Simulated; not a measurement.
`BCS[SiH](F)Cl` and `C[Si@@H](Cl)S[Si@@H](F)Cl` differ in one atom or group.

PBE0-D4/def2-TZVP geometries, multiplicity 1. Each molecule was computed in one conformer, which needn't be the lowest.

| property | `BCS[SiH](F)Cl` |
| --- | --- |
| HOMO–LUMO gap (PBE/def2-TZVPP) / eV | 5.36 |
| HOMO–LUMO gap (PBE0/def2-TZVPP) / eV | 7.49 |
| HOMO–LUMO gap (B3LYP/def2-TZVPP) / eV | 7.05 |
| LUMO energy (B3LYP/def2-TZVPP) / eV | -1.04 |
| LUMO energy (PBE0/def2-TZVPP) / eV | -0.86 |
| HOMO energy (PBE/def2-TZVPP) / eV | -7.17 |

**Question.** Give the same properties after the change, and the shifts. (An estimate is asked.)

**Answer.** The program gave:
```
                             property  `C[Si@@H](Cl)S[Si@@H](F)Cl`  shift
  HOMO–LUMO gap (PBE/def2-TZVPP) / eV                         5.58   0.22
 HOMO–LUMO gap (PBE0/def2-TZVPP) / eV                         7.69   0.20
HOMO–LUMO gap (B3LYP/def2-TZVPP) / eV                         7.28   0.23
  LUMO energy (B3LYP/def2-TZVPP) / eV                        -0.57   0.47
   LUMO energy (PBE0/def2-TZVPP) / eV                        -0.43   0.43
    HOMO energy (PBE/def2-TZVPP) / eV                        -6.88   0.29
```

With PBE0 the HOMO rises by 0.23 eV and the LUMO rises by 0.43 eV, so the gap widens by about 0.20 eV. PBE moves the HOMO by 0.29 eV and ωB97M-V by 0.21 eV.

B3LYP here is the variant with VWN-RPA as its local correlation; programs differ in this.

Positive LUMOs are unbound, so they and the gaps depend on the basis.

Wall-clock times of runs on species here (11 to 12 atoms): PBE0-D4/def2-TZVPP single point (2 runs), 2.1 to 6 s each on 2 to 4 threads, plus one NVIDIA H100 GPU for one of the runs; PBE0-D4/def2-TZVP vibrational analysis, 4.2 min on 4 threads. They ran on AMD EPYC 7R13 or Arm Neoverse V1. The hosts and some GPUs were shared with other jobs. The program was a development build.
